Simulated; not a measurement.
Reactions of `C=C[SiH2][S][AlH2]`.

Program: an electronic-structure code. Geometries: PBE0-D4/def2-TZVP. ΔE: electronic, gas phase. CBS: MP2 limit from def2 TZ/QZ plus the TZ coupled-cluster correction, frozen cores. This one scheme is used for every species. DFT in def2-TZVPP. For Ge, Se outer-core shells are correlated without core-valence functions, which leaves a few kJ/mol of doubt a bond. Scalar relativity is left out up to krypton. One conformer a species, not always the lowest.

| reaction | CCSD(T)/CBS(def2) (kcal/mol) |
| --- | --- |
| `C=C[SiH2][S][AlH2]` + `O[SiH3]` → `C=C[SiH2][SiH2]O` + `[AlH2][SH]` | ? |
| `C=C[SiH2][S][AlH2]` + BH₃ → `[BH2][AlH2]` + `C=C[SiH2]S` | 37.2 |
| `C=C[SiH2][S][AlH2]` + `[F][GeH2][SiH3]` → `[F][GeH]([AlH2])[SiH3]` + `C=C[SiH2]S` | 24.2 |
| `C=C[SiH2][S][AlH2]` + `N[SiH](Cl)Cl` → `C=C[SiH2]N[SiH](Cl)Cl` + `[AlH2][SH]` | 1.3 |
| `C=C[SiH2][S][AlH2]` + `C=CCO` → `C=CC[O][AlH2]` + `C=C[SiH2]S` | -2.1 |
| `C=C[SiH2][S][AlH2]` + HCl → `C=C[SiH2]Cl` + `[AlH2][SH]` | ? |
| `C=C[SiH2][S][AlH2]` + `OC[SeH]` → `C=C[Se]CO` + `[AlH2][S][SiH3]` | 8.7 |
| `C=C[SiH2][S][AlH2]` + `CBO` → `C=COBC` + `[AlH2][S][SiH3]` | ? |
| `C=C[SiH2][S][AlH2]` + H₂ → `C=C[SiH3]` + `[AlH2][SH]` | 12.0 |
| `C=C[SiH2][S][AlH2]` + `N[SiH3]` → `C=C[SiH2]N[SiH3]` + `[AlH2][SH]` | 1.2 |

Task: Fill in the missing values. (Estimate.)

Result: The calculation gave: `C=C[SiH2][S][AlH2]` + `O[SiH3]` → `C=C[SiH2][SiH2]O` + `[AlH2][SH]`: +17.9 kcal/mol; `C=C[SiH2][S][AlH2]` + HCl → `C=C[SiH2]Cl` + `[AlH2][SH]`: -7.4 kcal/mol; `C=C[SiH2][S][AlH2]` + `CBO` → `C=COBC` + `[AlH2][S][SiH3]`: +19.8 kcal/mol.

Largest T1 diagnostic: 0.013, for `C=COBC`.

Wall times of runs on species here (2 to 14 atoms): PBE0-D4/def2-TZVPP single point (24 runs), 0.05 to 9.5 s each on 2 to 4 threads, plus one NVIDIA H100 GPU for one of the runs; PBE0-D4/def2-TZVP vibrational analysis (18 runs), 0.15 s to 8.1 min each on 2 to 4 threads. They ran on various AMD EPYC, Arm Neoverse and Intel Xeon processors (where recorded). Some hosts and some GPUs were shared with other jobs. The program was a development build.
